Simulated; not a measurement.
A set of 12 reactions (silylene extrusion), with CCSD(T)/CBS values in kJ/mol:

| reaction | ΔE |
| --- | --- |
| `CC(C)O[SiH3]` → H₂ + `CC(C)O[SiH]` | 196.2 |
| `CO[SiH](O)S` → `CO[Si]O` + H₂S | 198.0 |
| `B[SiH2]C=O` → `BC=O` + `[SiH2]` | 201.5 |
| `OC(O)(O)[SiH2]F` → `OC(O)O` + `F[SiH]` | 176.1 |
| `N[Si](O)(Cl)[SbH2]` → `[NH2][SbH2]` + `O[Si]Cl` | 261.8 |
| `S[SiH2][GaH2]` → `[GaH3]` + `[SiH]S` | 181.9 |
| `N[SiH]([SiH3])S` → `[SiH3]S` + `N[SiH]` | 164.2 |
| `O[SiH2][Si](O)(Cl)Cl` → `O[Si](O)(Cl)Cl` + `[SiH2]` | 203.9 |
| `C[C@H](F)[Si@H](F)Cl` → `F[Si]Cl` + `CCF` | 127.6 |
| `O=CC(O)[SiH2]O` → `O=CCO` + `O[SiH]` | 184.7 |
| `CN[SiH](N)O` → `CNN` + `O[SiH]` | 486.7 |
| `CCO[Si](C)(F)F` → `F[Si]F` + `CCOC` | 365.2 |

Computed with an electronic-structure code on PBE0-D4/def2-TZVP structures; ΔE is electronic, products minus reactants. CCSD(T)/CBS is the MP2 limit (def2-TZVPP, def2-QZVPP) plus CCSD(T) − MP2 in def2-TZVPP, frozen cores. This one scheme is used for every species. DFT in def2-TZVPP. B3LYP here is the variant with VWN-RPA as its local correlation; programs differ in this. def2 core potentials past Kr. For Ga, Sb outer-core shells are correlated without core-valence functions, which leaves a few kJ/mol of doubt a bond. Scalar relativity is left out up to krypton. Each species was taken in one conformer, which may not be the lowest.

(1) Give the mean, mean absolute and largest difference (level minus CCSD(T)/CBS, kJ/mol) for: PBE0-D4, B3LYP-D4, ωB97X-V, ωB97M-V, B2PLYP, r2SCAN, PBE0, B3LYP, MP2/def2-TZVPP, SCS-MP2/def2-TZVPP, CCSD/def2-TZVPP, MP2/def2-QZVPP, SCS-MP2/def2-QZVPP, CCSD/CBS(def2). (An estimate is asked.)

The largest T1 diagnostic in the set is 0.021, for `BC=O` (customary mark 0.02).

CCSD(T)/CBS is a level of theory with its own doubt, and the functionals carry their triple-zeta basis error, so these figures describe this set and don't rank the functionals.

Answers

(1) The calculation gave: 
| level | mean | mean absolute | largest |
| --- | --- | --- | --- |
| PBE0-D4 | 8.5 | 9.6 | 19.9 |
| B3LYP-D4 | -8.0 | 8.4 | -15.1 |
| ωB97X-V | 6.4 | 7.4 | 12.2 |
| ωB97M-V | -9.6 | 9.6 | -13.7 |
| B2PLYP | -10.7 | 10.7 | -18.9 |
| r2SCAN | 12.3 | 12.3 | 18.9 |
| PBE0 | 0.0 | 6.0 | -15.7 |
| B3LYP | -23.3 | 23.3 | -36.2 |
| MP2/def2-TZVPP | 8.7 | 8.7 | 18.3 |
| SCS-MP2/def2-TZVPP | -2.2 | 3.2 | -7.7 |
| CCSD/def2-TZVPP | -8.6 | 8.7 | -15.0 |
| MP2/def2-QZVPP | 12.8 | 12.8 | 24.5 |
| SCS-MP2/def2-QZVPP | 2.3 | 3.1 | 8.3 |
| CCSD/CBS(def2) | -1.4 | 2.3 | -5.6 |

Wall times of runs on species here (2 to 15 atoms): PBE0-D4/def2-TZVPP single point (34 runs), 0.05 to 6 s each on 2 to 4 threads, plus one NVIDIA H100 GPU for 2 of the runs; B97M-V/def2-TZVPP single point (27 runs), 0.15 to 16 s each on 2 to 4 threads; MP2/def2-QZVPP single point (23 runs), 3 to 48 s each on 2 to 4 threads, plus one NVIDIA H100 GPU for 2 of the runs; PBE0-D4/def2-TZVP vibrational analysis (27 runs), 0.15 s to 5.2 min each on 2 to 4 threads. They ran on various AMD EPYC, Arm Neoverse and Intel Xeon processors (where recorded). Some hosts and some GPUs were shared with other jobs. The program was a development build.
